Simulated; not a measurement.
H2S, charge +1, doublet, geometry from GFN2-xTB (a state made from the parent by changing its charge; the spin is typed, not shown lowest).

Input for the program:
Input:
```yaml
crystal:
  periodic: [false, false, false]
  atoms:
    - {symbol: S, position_ang: [-0.00757534, 0.10361495, -0.00257768]}
    - {symbol: H, position_ang: [-0.92914297, -0.90072190, 0.04307107]}
    - {symbol: H, position_ang: [1.05034843, -0.75711727, -0.00182812]}
basis:
  gaussian:
    orbitals: def2-TZVP
hamiltonian:
  xc: b3lyp
total_charge: 1
magnetization: {spin_polarized: true, initial_magnetization: 1}
```

Problem. What does this run give for the number of basis functions, <S^2>, total energy?

Solution. 
number of basis functions: 49
<S^2>: 0.755
total energy: -798.086587 Ry
